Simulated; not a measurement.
Geometry optimisation, DFT PBEsol, scalar-relativistic, plane waves, PAW.

Input file:

```yaml
crystal:
  lattice:
    - [11.518769, 0.0, 0.0]
    - [3.83959, 6.650365, 0.0]
    - [0.0, 0.0, 18.868765]
  atoms:
    - { symbol: H, position: [0.1111111, 0.1666667, 0.0529976] }
    - { symbol: H, position: [0.4444444, 0.1666667, 0.0529976] }
    - { symbol: H, position: [0.7777778, 0.1666667, 0.0529976] }
    - { symbol: H, position: [0.1111111, 0.6666667, 0.0529976] }
    - { symbol: H, position: [0.4444444, 0.6666667, 0.0529976] }
    - { symbol: H, position: [0.7777778, 0.6666667, 0.0529976] }
    - { symbol: Si, position: [0.1111111, 0.1666667, 0.1324941] }
    - { symbol: Si, position: [0.4444444, 0.1666667, 0.1324941] }
    - { symbol: Si, position: [0.7777778, 0.1666667, 0.1324941] }
    - { symbol: Si, position: [0.1111111, 0.6666667, 0.1324941] }
    - { symbol: Si, position: [0.4444444, 0.6666667, 0.1324941] }
    - { symbol: Si, position: [0.7777778, 0.6666667, 0.1324941] }
    - { symbol: Si, position: [-0.1111111, 0.3333333, 0.1740312] }
    - { symbol: Si, position: [0.2222222, 0.3333333, 0.1740312] }
    - { symbol: Si, position: [0.5555556, 0.3333333, 0.1740312] }
    - { symbol: Si, position: [-0.1111111, 0.8333333, 0.1740312] }
    - { symbol: Si, position: [0.2222222, 0.8333333, 0.1740312] }
    - { symbol: Si, position: [0.5555556, 0.8333333, 0.1740312] }
    - { symbol: Si, position: [-0.1111111, 0.3333333, 0.2986423] }
    - { symbol: Si, position: [0.2222222, 0.3333333, 0.2986423] }
    - { symbol: Si, position: [0.5555556, 0.3333333, 0.2986423] }
    - { symbol: Si, position: [-0.1111111, 0.8333333, 0.2986423] }
    - { symbol: Si, position: [0.2222222, 0.8333333, 0.2986423] }
    - { symbol: Si, position: [0.5555556, 0.8333333, 0.2986423] }
    - { symbol: Si, position: [0.0, 0.0, 0.3401794] }
    - { symbol: Si, position: [0.3333333, 0.0, 0.3401794] }
    - { symbol: Si, position: [0.6666667, 0.0, 0.3401794] }
    - { symbol: Si, position: [0.0, 0.5, 0.3401794] }
    - { symbol: Si, position: [0.3333333, 0.5, 0.3401794] }
    - { symbol: Si, position: [0.6666667, 0.5, 0.3401794] }
    - { symbol: H, position: [0.6666667, 0.0, 0.417026] }
    - { symbol: H, position: [0.0, 0.5, 0.417026] }
    - { symbol: H, position: [0.3333333, 0.5, 0.417026] }
    - { symbol: H, position: [0.6666667, 0.5, 0.417026] }
    - { symbol: O, position: [0.2042024, 0.1809616, 0.4005967], spin: 1.0 }
magnetization:
  spin_polarized: true
basis:
  ecutwfc: 420.0
kpoints:
  mp_grid: { grid: [2, 2, 1] }
hamiltonian:
  xc: pbesol
  pseudopotentials: { kind: paw, paw: { folder: soft_1 } }
scf:
  occupations: { method: gaussian, width: 0.02 }
  lower_state_search: "off"
relax:
  f_tol: 0.03
  max_steps: 60
  adjacent_minimum: "off"
  constraints: [{ sites: [0, 1, 2, 3, 4, 5, 6, 7, 8, 9, 10, 11] }]
```

Launched with:

```bash
$ dft run input.yaml --threads 4 --pin off --max-ram 10240MiB --backend cpu --events-out ev --progress --plain --runs-dir out
```

**Question.** Where does it end, and by what steps?

**Answer.** The forces met the threshold. Limits of this set-up: coarse k mesh, thin slab, slab without dipole correction, PAW files made for another functional. After 16 steps the energy has fallen by 2.183 eV; O35 moved furthest, 1.27 Å. Joined: Si20–O35 (2.31 → 1.71 Å).

```csv
step,energy less start (eV),largest force component (eV/Å),accepted
0,0.0000,2.352,yes
1,-0.6304,2.415,yes
2,-1.0570,0.501,yes
3,-1.1698,0.520,yes
4,-1.2738,0.621,yes
5,-1.5074,0.444,yes
6,-1.6039,1.239,yes
7,-1.8140,0.856,yes
8,-2.0107,0.569,yes
9,-2.1123,0.285,yes
10,-2.0796,0.670,no
11,-2.1538,0.262,yes
12,-2.1687,0.142,yes
13,-2.1777,0.144,yes
14,-2.1777,0.138,yes
15,-2.1831,0.041,yes
16,-2.1835,0.019,yes
```

```xyz
35
Lattice="11.5188 0.0000 0.0000 3.8396 6.6504 0.0000 0.0000 0.0000 18.8688" Properties=species:S:1:pos:R:3
H 1.920 1.108 1.000
H 5.759 1.108 1.000
H 9.599 1.108 1.000
H 3.840 4.434 1.000
H 7.679 4.434 1.000
H 11.519 4.434 1.000
Si 1.920 1.108 2.500
Si 5.759 1.108 2.500
Si 9.599 1.108 2.500
Si 3.840 4.434 2.500
Si 7.679 4.434 2.500
Si 11.519 4.434 2.500
Si -0.001 2.217 3.278
Si 3.841 2.198 3.346
Si 7.680 2.218 3.244
Si 1.914 5.556 3.280
Si 5.754 5.547 3.221
Si 9.605 5.533 3.208
Si 0.046 2.125 5.622
Si 3.835 2.544 5.733
Si 7.645 2.272 5.578
Si 1.977 5.714 5.621
Si 5.487 5.736 5.545
Si 9.700 5.433 5.541
Si -0.058 0.085 6.815
Si 3.796 -0.273 5.971
Si 7.653 0.063 6.350
Si 1.808 3.502 6.370
Si 5.850 3.566 6.336
Si 9.640 3.235 6.329
H 7.603 0.042 7.855
H 1.852 3.470 7.877
H 5.849 3.586 7.843
H 9.594 3.331 7.833
O 3.996 1.159 6.722
```

Whether the end is a true minimum wasn't checked by a vibrational analysis.

Run time: 6 min on 4 threads of Arm Neoverse V2, on a shared host, peak memory 3.3 GiB.
